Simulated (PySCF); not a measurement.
Ranking problems on computed properties.

Species are written as SMILES; each is one conformer at its optimised geometry, gas phase, non-relativistic unless stated. Electronic properties by PySCF.

The conformers computed, where there is a choice (atom-mapped SMILES and torsion angles):
- `[CH2:1]=[C:2]([O:3][CH2:4][O:5][CH3:6])[C@H:7]([F:8])[Cl:9]`: C1–C2–O3–C4 6°, C2–O3–C4–O5 175°, O3–C4–O5–C6 -68°, C1–C2–C7–F8 24°
- `[CH3:1][CH2:2][Si@@H:3]1[CH2:4][Si@H:5]([CH3:6])[C@@H:7]1[F:8]`: C1–C2–Si3–C4 46°
- `[CH3:1][S:2][Si@H:3]([CH3:4])[S:5][C:6]1([CH3:7])[CH2:8][CH2:9]1`: C1–S2–Si3–C4 163°, S2–Si3–S5–C6 165°, Si3–S5–C6–C7 66°
- `[CH3:1][C@H:2]1[SiH2:3][Si@@H:4]([S:5][SiH3:6])[SiH2:7]1`: Si3–Si4–S5–Si6 45°
- `[CH3:1][C@@H:2]1[CH2:3][Si@@H:4]([CH2:5][SiH3:6])[C@H:7]1[F:8]`: C3–Si4–C5–Si6 157°
- `[CH:1]#[C:2][C@@H:3]([CH3:4])[Si@@H:5]([SiH2:6][PH2:7])[CH:8]([F:9])[F:10]`: C2–C3–Si5–Si6 -169°, C3–Si5–Si6–P7 -42°, C3–Si5–C8–F9 -73°, H–P7–Si6–Si5 -160°, H–P7–Si6–Si5 -68°
- `[CH3:1][S:2][Si@@H:3]1[CH2:4][C@H:5]1[S:6][CH:7]([CH3:8])[CH3:9]`: C1–S2–Si3–C4 -89°, C4–C5–S6–C7 -94°, C5–S6–C7–C8 -164°
- `[O:1]=[C:2]([CH2:3][SiH2:4][OH:5])[c:6]1[cH:7][cH:8][cH:9][o:10]1`: O1–C2–C3–Si4 -68°, C2–C3–Si4–O5 45°, O1–C2–C6–C7 -3°, H–O5–Si4–C3 -13°
- `[CH2:1]=[N:2][Si@@H:3]1[Si@H:4]([Cl:5])[Si@@H:6]([CH3:7])[Si@@H:8]1[Cl:9]`: C1–N2–Si3–Si4 78°
- `[CH3:1][SiH2:2][CH2:3][C@@H:4]1[CH2:5][CH2:6][Si@H:7]1[F:8]`: C1–Si2–C3–C4 58°, Si2–C3–C4–C5 177°
- `[CH2:1]/[CH:2]=[CH:3]\[O:4][CH:5]([F:6])[F:7]`: C2–C3–O4–C5 171°, C3–O4–C5–F6 159°

The conformers of `CS[C@]1([SiH3])CCCSC1` and `F[C@@H]1[SiH2]CC[C@H]1C[SiH3]` aren't listed.

(1) Rank by HOMO energy, highest first (PBE0/pcSseg-1 at GFN2-xTB geometries).
A. `C(C)[Si@H]1[C@H]([Si@H](C1)C)F`
B. `C[C@@H]1C[Si@@H](C[SiH3])[C@H]1F`
C. `S([C@@]1(CCCSC1)[SiH3])C`
D. `C#C[C@@H](C)[Si@@H]([SiH2]P)C(F)F`
E. `C[C@H]1[SiH2][Si@@H](S[SiH3])[SiH2]1`
F. `[Si@@H](C)(SC1(C)CC1)SC`
G. `C=C(OCOC)[C@H](F)Cl`
H. `F[C@@H]1[SiH2]CC[C@H]1C[SiH3]`

(2) Give the two extremes of that set in hartree.

(3) Rank by HOMO–LUMO gap, highest first (PBE0/pcSseg-1 at GFN2-xTB geometries).
A. `CS[Si@@H]1C[C@H]1SC(C)C`
B. `O=C(C[SiH2]O)c1ccco1`
C. `C[SiH2]C[C@@H]1CC[Si@H]1F`
D. `CC[Si@@H]1C[Si@H](C)[C@@H]1F`
E. `C([SiH3])[Si@H]1[C@@H](F)[C@@H](C1)C`
F. `C=N[Si@@H]1[Si@H](Cl)[Si@@H](C)[Si@@H]1Cl`
G. `C=C(OCOC)[C@H](F)Cl`
H. `F[C@@H]1[SiH2]CC[C@H]1C[SiH3]`

(4) Rank by smallest rotational constant, lowest first (GFN2-xTB).
A. `CC[Si@@H]1C[Si@H](C)[C@@H]1F`
B. `C=N[Si@@H]1[Si@H](Cl)[Si@@H](C)[Si@@H]1Cl`
C. `FC(O/C=C\[CH2])F` [radical]
D. `C=C(OCOC)[C@H](F)Cl`

(5) Rank by dipole moment, highest first (PBE0/pcSseg-1 at GFN2-xTB geometries).
A. `O=C(C[SiH2]O)C1=CC=CO1`
B. `CS[Si@H](C)SC1(C)CC1`
C. `[C@@H]1([Si@@H](C)C[Si@H]1CC)F`
D. `C[SiH2]C[C@@H]1CC[Si@H]1F`
E. `C=C(OCOC)[C@H](F)Cl`

Answers

(1) C (-6.11 eV), F (-6.69 eV), E (-6.89 eV), A (-7.19 eV), G (-7.31 eV), B (-7.49 eV), D (-7.62 eV), H (-7.88 eV).

(2) `F[C@@H]1[SiH2]CC[C@H]1C[SiH3]`: -0.290 Eh; `CS[C@]1([SiH3])CCCSC1`: -0.225 Eh.

(3) H (8.40 eV), C (8.26 eV), E (7.91 eV), D (7.37 eV), G (6.89 eV), A (6.02 eV), B (5.43 eV), F (4.46 eV).

(4) B (0.403 GHz), D (0.609 GHz), A (1.023 GHz), C (1.246 GHz).

(5) A (4.16 D), B (2.12 D), E (1.90 D), D (1.69 D), C (1.54 D).

Timing: 13 timed runs behind this (inputs of 12 to 23 atoms) needed 38 s to 2.7 min of wall time each (median 79 s), on one thread of Arm Neoverse N1 or Arm Neoverse V1. The hosts were shared with other jobs, which can slow a run.
